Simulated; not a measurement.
The numbers below are computed, except where a source is named.
Correlation energies from several functionals, in hartree. Species: Cu+ [Ar] 3d10; S15+ 1s1. Code: a radial shooting solver on a logarithmic mesh with Libxc functionals. Model: non-relativistic Kohn-Sham, exchange-only B88, spin-polarised, spherical densities, point nucleus. Every spin shell is full or empty, so the densities are truly spherical. Functionals are evaluated on that one density, not self-consistently.

functional      Cu+        S15+
PW92        -2.5121   -0.056439
VWN5        -2.5241   -0.056356
PZ          -2.5076   -0.057034
Wigner      -1.4916           0
Chachiyo    -2.4731   -0.056069
PBEsol      -1.5166  -0.0087006
P86         -1.5001   -0.017496
AM05        -2.3124   -0.049214
OP (B88)    -1.3050           0
TPSS        -1.3270           0
revTPSS     -1.3480           0
SCAN        -1.3397           0
r2SCAN      -1.3465           0
B95         -1.5834           0

Time and hardware: of two timed runs behind this, the shorter took 0.07 s of wall time and the longer 0.26 s, on one thread (processor not recorded).
